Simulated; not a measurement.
Reactions of `CS[CH2][SnH3]`.

Calculated with an electronic-structure code (gas phase, PBE0-D4/def2-TZVP geometries, no zero-point term in ΔE). CCSD(T)/CBS is the MP2 limit (def2-TZVPP, def2-QZVPP) plus CCSD(T) − MP2 in def2-TZVPP, frozen cores. This one scheme is used for every species. Functionals use def2-TZVPP. Elements past krypton have def2 core potentials. For Sn outer-core shells are correlated without core-valence functions, which leaves a few kJ/mol of doubt a bond. One conformer a species, not always the lowest.

```json
{"reaction": "`CS[CH2][SnH3]` + `CC(C)[SiH3]` → `C[CH]([SiH3])[SnH3]` + `CCSC`", "PBE0-D4 (kJ/mol)": "-8", "ωB97X-V (kJ/mol)": "-7"}
{"reaction": "`CS[CH2][SnH3]` + CH₃OH → `O[CH2][SnH3]` + `CSC`", "PBE0-D4 (kJ/mol)": "14", "ωB97X-V (kJ/mol)": "14"}
{"reaction": "`CS[CH2][SnH3]` + `C=N` → `C=[N][SnH3]` + `CSC`", "PBE0-D4 (kJ/mol)": "-9", "ωB97X-V (kJ/mol)": "-12"}
{"reaction": "`CS[CH2][SnH3]` + `CN[SiH3]` → `[SiH3][NH][SnH3]` + `CCSC`", "PBE0-D4 (kJ/mol)": "-60", "ωB97X-V (kJ/mol)": "-64"}
{"reaction": "`CS[CH2][SnH3]` + H–F → `CSCF` + `[SnH4]`", "PBE0-D4 (kJ/mol)": "54", "ωB97X-V (kJ/mol)": "46"}
{"reaction": "`CS[CH2][SnH3]` + `N=CS` → `N=[C](S)[SnH3]` + `CSC`", "PBE0-D4 (kJ/mol)": "4", "ωB97X-V (kJ/mol)": "5"}
{"reaction": "`CS[CH2][SnH3]` + `OBO` → `OB[O][SnH3]` + `CSC`", "PBE0-D4 (kJ/mol)": "-43", "ωB97X-V (kJ/mol)": "-53"}
{"reaction": "`CS[CH2][SnH3]` + `CCC[SiH2]S` → `S[SiH2][SnH3]` + `CCCCSC`", "PBE0-D4 (kJ/mol)": "-19", "ωB97X-V (kJ/mol)": "-13"}
{"reaction": "`CS[CH2][SnH3]` + `Fc1ccccc1` → `[SnH3][c]1ccccc1` + `CSCF`", "PBE0-D4 (kJ/mol)": "16", "ωB97X-V (kJ/mol)": "14"}
```

(1) Give the CCSD(T)/CBS values in the same order. (Estimate.)

Largest T1 diagnostic: 0.015, for `N=[C](S)[SnH3]`.

Answers

(1) The calculation gave: -9, 19, -7, -67, 73, 5, -48, -9, 11 kJ/mol.

Wall-clock times of runs on species here (2 to 18 atoms): PBE0-D4/def2-TZVPP single point (23 runs), 0.15 to 28 s each on 2 to 4 threads, plus one NVIDIA H100 GPU for 4 of the runs; PBE0-D4/def2-TZVP vibrational analysis (15 runs), 1.2 s to 4.7 min each on 2 to 4 threads, plus one NVIDIA H100 GPU for one of the runs. They ran on various AMD EPYC, Arm Neoverse and Intel Xeon processors (where recorded). Some hosts and some GPUs were shared with other jobs. The program was a development build.
